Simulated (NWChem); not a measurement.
Species: AlNH$_{3}$ClF$_{2}$; SMILES of its parts N.[Cl][Al]([F])[F]

```xyz
8

Al     0.2405    -0.2881     0.0000
F      0.7506    -1.0026     1.4212
F      0.7506    -1.0026    -1.4212
Cl     0.0681     1.8190     0.0000
N     -1.6769    -0.8793     0.0000
H     -2.3149    -0.0814     0.0000
H     -1.8710    -1.4462    -0.8279
H     -1.8710    -1.4462     0.8279
```
Atoms are numbered in this order, from 1.

Program: NWChem. Structure relaxed at the PBE0/def2-SVP level.

Task: Among these, which level gives the lowest value of “dipole (D)”?
A) PBE/STO-3G
B) PBE/pcseg-2
C) PBE/pcseg-1
D) PBE/aug-pcseg-1

Result: D, PBE/aug-pcseg-1. Values: PBE/aug-pcseg-1 6.13; PBE/pcseg-2 6.32; PBE/pcseg-1 6.48; PBE/STO-3G 6.95
